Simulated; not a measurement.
By single points with PBE0-D3(BJ)/def2-SVP it is the lowest of the spin states computed. This state lies 3.18 eV below the relaxed state of multiplicity 3. def2 core potentials replace the inner electrons of I.

**C20H20Cu4I4N4 with the pieces (SMILES) c1ccncc1 (charge 0, multiplicity 1)**

These are PBE0-D3(BJ)/def2-SVP // PBE-D3(BJ)/def2-SVP in values and carry that method's errors.

```yaml
HOMO: -5.23 eV
dipole_moment: 0.51 D
LUMO: -1.16 eV
HOMO–LUMO gap: 4.07 eV
total_energy: -8742.9191 Ha
```

```xyz
52

Cu     0.7705     1.0541     0.6944
Cu     0.8847    -0.9931    -0.7713
Cu    -0.8700     0.7658    -1.1988
Cu    -1.0381    -0.7060     0.8345
I     -1.6100    -1.7733    -1.6875
I     -1.7655     1.8160     1.3512
I      1.4916    -1.4816     1.7655
I      1.6555     1.5581    -1.8078
C      3.6986     3.2782     3.8186
C      4.1079     3.0637     2.4943
C      3.2088     2.4780     1.5951
N      1.9605     2.1131     1.9541
C      1.5643     2.3195     3.2281
C      2.3999     2.8989     4.1895
H      4.3816     3.7344     4.5513
H      5.1152     3.3447     2.1539
H      3.4779     2.2893     0.5420
H      0.5333     2.0081     3.4645
H      2.0312     3.0470     5.2149
C      3.8636    -3.4336    -3.6813
C      2.7699    -2.7169    -4.1905
C      1.9217    -2.0536    -3.2970
N      2.1157    -2.0794    -1.9607
C      3.1657    -2.7684    -1.4689
C      4.0629    -3.4588    -2.2932
H      4.5508    -3.9648    -4.3575
H      2.5707    -2.6669    -5.2708
H      1.0483    -1.4779    -3.6437
H      3.2739    -2.7542    -0.3706
H      4.9051    -4.0064    -1.8454
C     -3.8631     3.7575    -3.5076
C     -4.2016     2.4061    -3.3434
C     -3.2844     1.5501    -2.7223
N     -2.0837     1.9761    -2.2772
C     -1.7556     3.2767    -2.4344
C     -2.6144     4.1982    -3.0439
H     -4.5624     4.4573    -3.9900
H     -5.1678     2.0114    -3.6904
H     -3.4990     0.4788    -2.5689
H     -0.7614     3.5688    -2.0574
H     -2.3019     5.2474    -3.1490
C     -3.5081    -3.7003     3.7057
C     -2.6627    -4.1842     2.6949
C     -1.9983    -3.2671     1.8729
N     -2.1433    -1.9316     2.0141
C     -2.9572    -1.4644     2.9836
C     -3.6569    -2.3130     3.8507
H     -4.0432    -4.3950     4.3712
H     -2.5129    -5.2628     2.5400
H     -1.3224    -3.5941     1.0656
H     -3.0377    -0.3658     3.0517
H     -4.3078    -1.8840     4.6274
```
